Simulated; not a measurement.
The numbers below are computed, except where a source is named.
All-electron atom: the neon ion Ne+ in 1s1.5 2s2 2p5 3s0.5 (fractional occupations, a model configuration). Code: a radial shooting solver on a logarithmic mesh with Libxc functionals. Model: Dirac Kohn-Sham, OLYP, spin-unpolarised, spherical densities, finite nucleus; open shells fill j = l - 1/2 first; Fermi nuclear charge, rms radius 3.0055 fm.

Radial electron density D(r) = 4 pi r^2 rho(r):

| r (bohr) | D(r) (e/bohr) |
|---|---|
| 0.0083 | 0.3667 |
| 0.01072 | 0.5822 |
| 0.01374 | 0.8988 |
| 0.01775 | 1.382 |
| 0.02274 | 2.051 |
| 0.02938 | 2.994 |
| 0.03765 | 4.164 |
| 0.04863 | 5.577 |
| 0.06282 | 7.015 |
| 0.0805 | 8.124 |
| 0.104 | 8.580 |
| 0.1333 | 8.102 |
| 0.1721 | 6.821 |
| 0.2206 | 5.526 |
| 0.2849 | 5.117 |
| 0.3651 | 6.026 |
| 0.4717 | 7.574 |
| 0.6093 | 8.259 |
| 0.7807 | 7.198 |
| 1.009 | 4.765 |
| 1.292 | 2.388 |
| 1.669 | 0.8946 |
| 2.139 | 0.3493 |
| 2.763 | 0.2071 |
| 3.541 | 0.1430 |
| 4.574 | 0.07114 |
| 5.909 | 0.02187 |
| 7.572 | 0.003582 |
| 9.782 | 0.0002207 |

D(r) has 2 maxima, at r = 0.104, 0.595 bohr, and minima at 0.272 bohr, inside which lie 1.64 electrons.

Run time: the run behind this needed 0.07 s of wall time on one thread of Arm Neoverse V2. The host was shared with other jobs.
